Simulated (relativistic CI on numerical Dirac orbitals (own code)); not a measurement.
**The 6d ions of charge 1+**

Calculated at this level of theory: Dirac-Coulomb-Breit CI, orbitals from a KLI potential per configuration, model QED (radiative potential, 1s self-energy scaled to tabulated hydrogen-like ionisation energies), unscaled Slater integrals (own radial code, finite nucleus).

Each species is treated in one configuration, given outside its closed core, with all valence electrons in the open shell. Radial values are for the open shell of highest l, unscaled and averaged over j; ζ includes the Breit term. Labels give the leading LS character, summed over repeated terms.

```
Ion  Configuration  Its lowest level  LS weight (%)  F² (cm⁻¹)  F⁴ (cm⁻¹)  ⟨r⟩ (bohr)  ⟨r²⟩ (bohr²)    g_J  g√(J(J+1))
Lr+            6d²               ³F2             96      35380      22800       2.833         9.618  0.679        1.66
Rf+            6d³             ⁴F3/2             94      39080      25360       2.594         8.008  0.428        0.83
Db+            6d⁴               ⁵D0             78      42390      27660       2.411         6.881               0.00
Sg+            6d⁵             ⁶S5/2             88      45420      29770       2.264         6.042  1.947        5.76
Bh+            6d⁶                 ?              ?          ?          ?           ?             ?      ?           ?
Hs+            6d⁷             ⁴F9/2             81      50870      33570       2.038         4.865  1.289        6.41
Mt+            6d⁸               ³F4             95      53380      35320       1.947         4.432  1.236        5.53
Ds+            6d⁹             ²D5/2            100                             1.867         4.068  1.200        3.55
```

Q: Fill in the row of Bh+.

A: Its lowest level ⁵D4; LS weight (%) 80; F² (cm⁻¹) 48230; F⁴ (cm⁻¹) 31730; ⟨r⟩ (bohr) 2.142; ⟨r²⟩ (bohr²) 5.39; g_J 1.441; g√(J(J+1)) 6.44.

NIST ASD lists another ground level for Lr+ (1S0), Rf+ (2D3/2), Db+ (3F2), Sg+ (4F3/2), Hs+ (5/2).

Time and hardware: 8 timed runs behind this needed 0.14 to 0.15 s of wall time each (median 0.14 s), on one thread (processor not recorded).
